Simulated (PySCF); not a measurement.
## Ds¹⁰⁰⁺: ionisation energy

Ds¹⁰⁰⁺ [Ne] → Ds¹⁰¹⁺ [He] 2s2 2p5 [2p1/2^2 2p3/2^3, M_J = 3/2], as a difference of total energies. Calculation: PySCF 2.14, in an uncontracted even-tempered set (15 s from 120 bohr⁻², ratio 2.4; 14 p from 150 bohr⁻², ratio 2.4; 5 d from 500 bohr⁻², ratio 2.6; 4 f from 760 bohr⁻², ratio 2.6); the two-component X2C-1e Hamiltonian. Correlated levels: nothing frozen; the 18 highest virtual spinors dropped. "Screened" scales the spin-orbit matrix elements by Boettger's factors to mimic the two-electron term; Breit and QED terms are absent.

```csv
method,ionisation energy (eV)
GHF (spin-free),39727.3
GMP2 (spin-free),39729.3
GHF (screened spin-orbit),37466.4
GMP2 (screened spin-orbit),37468.4
```

For this ion Breit and QED terms and the two-electron picture change, all absent here, outweigh the correlation shift from GHF to GMP2.

The spin-free rows lack the spin-orbit shift.

For comparison: 37400 ± 500 eV (theoretical estimate listed by NIST; NIST Atomic Spectra Database, ionization energies).
